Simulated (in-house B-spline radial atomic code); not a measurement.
**RPA and G0W0 on B3LYP (VWN-RPA): Ac2+**

Configuration [Rn] 7s1, highest spin, mean-field start B3LYP (VWN-RPA). Computed with a B-spline radial code for spherical atoms: all electrons, scalar-relativistic (spin-free one-electron X2C), finite nucleus, each spin shell either full or empty, empty states to l = 9 with an (l + 1/2)⁻⁴ tail; G0W0 by contour deformation at full frequency.

Without the two-electron picture change, the correlation of inner shells comes somewhat too large for so heavy an element.

RPA overbinds a lone outer s electron by self-correlation, and G0W0 tends to as well.

Command:
```bash
python run_gw.py task.json out
```
Settings (radii: box in bohr, nucleus in fm):
```
Z                        89
electrons                87
configuration            [Rn] 7s1
hamiltonian              x2c
method                   b3lyp
lmax                     9
rms_radius               5.66974
spin_polarised           True
box_radius               17.55
intervals                68
ion_configuration        [Xe] 4f14 5d10 6s2 6p6
```

Time taken, with all properties: 27 s on 1 thread of Arm Neoverse N1, with other jobs on the host.

Energies (hartree):

| term | value |
| --- | --- |
| mean-field total | -25711.54040 |
| Hartree-Fock functional on these orbitals | -25704.20102 |
| direct second order | -8.7836 |
| second-order exchange | 2.1696 |
| SOSEX correction | 2.0509 |

Problem. What is the RPA correlation energy, and what remains with SOSEX?

Solution. RPA gives -7.7768 hartree (-2.43 eV per electron); RPA + SOSEX gives -5.7259, and the second-order doubles -6.614 hartree (no singles). RPA lacks exchange-type terms and so overcorrelates at short range.

Quasi-particle levels (eV):

```tsv
level	occupied	mean field	Σx - vxc	Σc	QP weight	G0W0
7s up	yes	-15.489	-1.13	?	?	?
6p down	yes	-35.11	-3.73	-0.55	0.857	-39.39
7s down	no	-13.896	3.82	-2.38	0.610	-12.454
```

G0W0 = mean field + (Σx - vxc) + Σc, with Σc (partial-wave tail included) taken at the quasi-particle energy. Only the outer levels were computed. Levels of low weight are left out.

Problem. Where does G0W0 put 7s up?

Solution. At -17.993 eV, with Σc = -1.37 eV and a quasi-particle weight of 0.933. The tabulated removal energy is 17.436 ± 0.006 eV (NIST, semi-empirical); the calculation leaves out spin-orbit coupling, Breit and QED terms, and what these don't explain is the method's own error.

Problem. What does it cost to remove one electron (to [Xe] 4f14 5d10 6s2 6p6) by differences of total energies, each species on its own start (correlation terms add to the Hartree-Fock functional)?

Solution. B3LYP (VWN-RPA) 17.709 eV, Hartree-Fock functional 16.576 eV, + RPA 17.896 eV, + RPA + SOSEX 17.356 eV, + second order 17.998 eV. Tabulated: 17.436 ± 0.006 eV (NIST, semi-empirical); the calculation leaves out spin-orbit coupling, Breit and QED terms, and what these don't explain is the method's own error.
